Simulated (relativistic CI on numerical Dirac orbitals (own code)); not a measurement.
# Bk3+ (5f8) in a crystal field

Calculated by Dirac-Coulomb-Breit CI, separate exchange-only KLI orbitals for each configuration, model QED, valence Slater integrals scaled by 0.75, one configuration in a parametric crystal field (own radial code).

Field parameters in Wybourne normalisation; cubic f-shell fields have B⁴₄ = √(5/14) B⁴₀ and B⁶₄ = −√(7/2) B⁶₀. The field is a parameter set, without covalency.

S and J are read from ⟨S²⟩ = S(S + 1) and ⟨J²⟩ = J(J + 1) of each level; they are not fictitious spins.

C2v, B20 = 720, B22 = 900, B40 = 1210, B42 = -70, B44 = 440, B60 = -410, B62 = 230, B64 = -810, B66 = -210 cm⁻¹, the lowest 16 levels:

| E (cm⁻¹) | Degeneracy | S | J |
| --- | --- | --- | --- |
| 0.0 | 1 | 2.69 | 6.00 |
| 4.7 | 1 | 2.69 | 6.00 |
| 5.9 | 1 | 2.69 | 6.00 |
| 12.8 | 1 | 2.69 | 6.00 |
| 109 | 1 | 2.69 | 5.99 |
| 132 | 1 | 2.69 | 5.99 |
| 145 | 1 | 2.69 | 5.99 |
| 239 | 1 | 2.69 | 5.99 |
| 255 | 1 | 2.69 | 5.99 |
| 455 | 1 | 2.69 | 5.99 |
| 456 | 1 | 2.69 | 5.99 |
| 797 | 1 | 2.69 | 5.99 |
| 798 | 1 | 2.69 | 5.99 |
| 3992 | 1 | 2.39 | 4.02 |
| 4075 | 1 | 2.40 | 4.03 |
| 4079 | 1 | 2.39 | 4.02 |

Oh, B40 = 800, B60 = 270 cm⁻¹, the lowest 10 levels:

| E (cm⁻¹) | Degeneracy | Irrep | S | J |
| --- | --- | --- | --- | --- |
| 0.0 | 1 | A1 | 2.69 | 6.00 |
| 16.6 | 3 | T1 | 2.69 | 6.00 |
| 36.1 | 3 | T2 | 2.69 | 6.00 |
| 102 | 1 | A2 | 2.69 | 6.00 |
| 126 | 3 | T2 | 2.69 | 6.00 |
| 134 | 2 | E | 2.69 | 6.00 |
| 3908 | 2 | E | 2.38 | 4.00 |
| 3937 | 3 | T1 | 2.38 | 4.01 |
| 3991 | 1 | A1 | 2.38 | 4.00 |
| 4094 | 3 | T2 | 2.38 | 4.00 |

The next free-ion level lies 3918 cm⁻¹ above the lowest; the field splits the ground level into components whose J stays near 6 as long as their spread is small against that gap.

Levels of this model without a field, named by their leading LS term (the scale mimics covalency, so terms lie below those of the real free ion): ⁷F6 0, ⁷F4 3918, ⁷F5 5005, ⁷F3 7443, ⁷F2 7684, ⁷F1 9463, ⁷F0 9631, ³H6 13780 cm⁻¹.
